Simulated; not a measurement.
Reactions of AlFH₄O₂Si (`[OH][Al]([F])[O][SiH3]`).

Program: an electronic-structure code. Geometries: PBE0-D4/def2-TZVP. ΔE: electronic, gas phase. CCSD(T)/CBS adds triple-zeta CCSD(T) − MP2 to the extrapolated MP2 energy (def2 sets, frozen cores). Functionals use def2-TZVPP. def2 core potentials past Kr. For As, Br, In, Se outer-core shells are correlated without core-valence functions, which leaves a few kJ/mol of doubt a bond. Scalar relativity is left out up to krypton. Each species was taken in one conformer, which may not be the lowest. Close contacts that the SMILES don't draw, and that count in the energies: Se···Al 2.74 Å in `[OH][Al]([F])[CH2][SeH]`.

| reaction | MP2/CBS(def2) (kJ/mol) | PBE0-D4 (kJ/mol) |
| --- | --- | --- |
| `[OH][Al]([F])[O][SiH3]` + `[OH][AlH][CH2]F` → `F[CH2][AlH][O][SiH3]` + `[OH][Al]([OH])[F]` | 0 | 0 |
| `[OH][Al]([F])[O][SiH3]` + `OC(F)F` → `FC(F)O[SiH3]` + `[OH][Al]([OH])[F]` | 26 | 28 |
| `[OH][Al]([F])[O][SiH3]` + `[SiH3]C[AsH2]` → `[SiH3]C[AsH][SiH3]` + `[OH][Al]([OH])[F]` | 79 | 68 |
| `[OH][Al]([F])[O][SiH3]` + `C#CC[SeH]` → `[OH][Al]([F])[CH2][SeH]` + `C#CO[SiH3]` | 217 | 190 |
| `[OH][Al]([F])[O][SiH3]` + `N=C(N)O` → `N/C(O)=N\[SiH3]` + `[OH][Al]([OH])[F]` | 38 | 33 |
| `[OH][Al]([F])[O][SiH3]` + `OB(O)Br` → `OB(Br)O[SiH3]` + `[OH][Al]([OH])[F]` | 14 | 17 |
| `[OH][Al]([F])[O][SiH3]` + `[OH][In]([Cl])[O][SiH3]` → `[SiH3][O][In]([Cl])[O][SiH3]` + `[OH][Al]([OH])[F]` | 5 | 8 |
| `[OH][Al]([F])[O][SiH3]` + HBr → `[OH][Al]([F])[Br]` + `O[SiH3]` | -5 | -8 |

Task: Give the CCSD(T)/CBS values in the same order. (An estimate is asked.)

Result: Computed: 1, 28, 80, 210, 42, 16, 7, -2 kJ/mol.

Largest T1 diagnostic: 0.015, for `[OH][In]([Cl])[O][SiH3]`.

Wall-clock times of runs on species here (2 to 13 atoms): PBE0-D4/def2-TZVPP single point (20 runs), 0.5 to 18 s each on 2 to 4 threads; PBE0-D4/def2-TZVP vibrational analysis (16 runs), 3.5 s to 4.5 min each on 2 to 4 threads, plus one NVIDIA H100 GPU for one of the runs. They ran on various AMD EPYC, Arm Neoverse and Intel Xeon processors (where recorded). Some hosts and some GPUs were shared, so the times are rough. The program was a development build.
